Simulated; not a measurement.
Question: Charge is removed step by step from the 5s down level of Pu3+, starting from [Kr] 4d10 4f14 5s(up 1, down 1) 5p6 5d10 5f5 6s2 6p6. All-electron calculation, scalar-relativistic Kohn-Sham, r2SCAN, spin-polarised, spherical densities, finite nucleus; open shells are filled with parallel spins first (spin-orbit coupling, left out, can overturn this in heavy ions); meta-GGA in the generalised Kohn-Sham scheme; Fermi nuclear charge, rms radius 5.8948 fm. Program: a radial shooting solver on a logarithmic mesh with Libxc functionals. At the starting occupation the eigenvalue is -367.74 eV. Estimate the energy to remove one whole electron from this level, the eigenvalue at the end, and how far E(n) bends from a straight line.

Answer: Delta-SCF 377.52 eV; final eigenvalue -388.52 eV; the deviation from the straight line is -2.598 eV at 0.5 electron removed, the largest on the grid computed. Slater's transition state (half an electron removed) gives 377.96 eV. Integrating minus the eigenvalue over the occupation (Janak's theorem) gives 378.01 eV. In this scalar-relativistic scheme the density is built from large components alone, so the theorem holds only approximately. The mean slope of the eigenvalue, de/dn, is 20.8 eV per electron.

Time and hardware: 5 timed runs behind this took 0.38 to 0.39 s of wall time each (median 0.39 s), on one thread of Arm Neoverse N1. The hosts were shared with other jobs, which can slow a run.
